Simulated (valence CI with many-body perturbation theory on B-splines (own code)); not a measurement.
## Level structure of Hs⁴³⁺

Computed by valence CI with perturbative core correlation (CI+MBPT): five valence electrons over a frozen Dirac-Fock core [Kr] 4d10 4f14, a basis of 9 s, 9 p, 8 d, 6 f, 3 g, 1 h functions for each j, with the one-electron correlation potential Σ1 (screened to all orders), the two-electron term Σ2, the three-electron term Σ3, Breit, model QED; selected single and double excitations, second order for the rest (own B-spline code, finite nucleus).

The last digits are not significant, and no measured levels were compared; by estimate large intervals hold to a few tenths of a per cent, small ones and those within an open d or f shell to about a per cent. The list stops below the first excitations out of the core. The start configuration was taken from a lighter ion of the sequence.

Levels 1 to 9 of 9, with energies above the lowest level, (5s^2 5p1/2^2 5p3/2) J=3/2. "Leading %" is the weight of the configuration and term that name the level; weights of strongly mixed levels are sums over their largest components and can fall short. In the jj column 3d3/2^4 stands for four electrons in 3d with j = 3/2. Lifetimes count E1, E2, E3, M1 and M2 decay at the calculated energies, and are blank where another channel may lead or the interval is too uncertain; long ones can be off by a factor of two.

| No. | Configuration | Term | J | E (cm⁻¹) | Leading % | Leading jj | Lifetime |
| --- | --- | --- | --- | --- | --- | --- | --- |
| 1 | 5s2 5p3 | 2P° | 3/2 | 0 | 49 | 5s^2 5p1/2^2 5p3/2 (100 %) |  |
| 2 | 5s2 5p2 5d | 2D | 3/2 | 1261200 | 42 | 5s^2 5p1/2^2 5d3/2 (100 %) | 20.3 ps |
| 3 | 5s2 5p2 5d | 2D | 5/2 | 1596200 | 35 | 5s^2 5p1/2^2 5d5/2 (99 %) | 1.53 ps |
| 4 | 5s2 5p3 | 4S° | 3/2 | 1639800 | 55 | 5s^2 5p1/2 5p3/2^2 (100 %) | 12.9 ns |
| 5 | 5s2 5p3 | 2D° | 5/2 | 1673600 | 100 | 5s^2 5p1/2 5p3/2^2 (100 %) | 25.4 ns |
| 6 | 5s2 5p3 | 2P° | 1/2 | 1719900 | 99 | 5s^2 5p1/2 5p3/2^2 (99 %) | 16.7 ns |
| 7 | 5s 5p4 | 4P | 5/2 | 2474700 | 68 | 5s 5p1/2^2 5p3/2^2 (97 %) | 1.73 ps |
| 8 | 5s 5p4 | 2S | 1/2 | 2574600 | 63 | 5s 5p1/2^2 5p3/2^2 (96 %) | 741 fs |
| 9 | 5s 5p4 | 2P | 3/2 | 2581800 | 48 | 5s 5p1/2^2 5p3/2^2 (94 %) | 363 fs |

The ionisation energy to 5s2 5p2 3P_0 of the next ion comes out as 1710.4 eV. All 9 levels together are meant to be complete up to 2699300 cm⁻¹.

Timing: the run behind this took 2.3 min on one thread of Arm Neoverse V1. The host was shared with other jobs.
